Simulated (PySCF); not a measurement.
C2H6AlNO2, neutral, multiplicity 1. Atoms are numbered in the order given.

```xyz
12

Al    -0.1421     0.3538    -1.2740
H     -1.1318    -0.6513    -2.0164
O      1.5652     0.2458    -1.5463
H      1.9049     0.0209    -2.4135
O     -0.8155     1.9074    -0.9410
H     -0.2458     2.6409    -0.7043
C     -0.2719    -1.5857     2.9455
C     -0.1985    -0.9650     1.6418
N     -0.1402    -0.4708     0.6045
H     -0.6307    -0.8556     3.6849
H      0.7243    -1.9432     3.2428
H     -0.9667    -2.4370     2.9118
```
Charge 0, spin multiplicity 1.

Geometry optimised at PBE0-D3(BJ)/def2-SVP. The structure was generated by enumeration; whether it is a known compound was not checked. One conformer was computed; it need not be the lowest.

Vertical ionisation energy (IE) and electron affinity (EA) in eV. Rows of orbital energies are one-electron estimates. Where ΔSCF, EOM or ADC give a negative EA the extra electron is unbound and the value depends on the basis.

```csv
level,IE,EA
"−ε(HOMO), −ε(LUMO), HF/def2-TZVP (PySCF)",___,___
"−ε(HOMO), −ε(LUMO), PBE/def2-TZVP (PySCF)",5.80,1.84
```

Complete the blanks. (Estimate from the structure and the level; the computed values follow.)


- −ε(HOMO), −ε(LUMO), HF/def2-TZVP (PySCF), IE: 10.81
- −ε(HOMO), −ε(LUMO), HF/def2-TZVP (PySCF), EA: -2.53
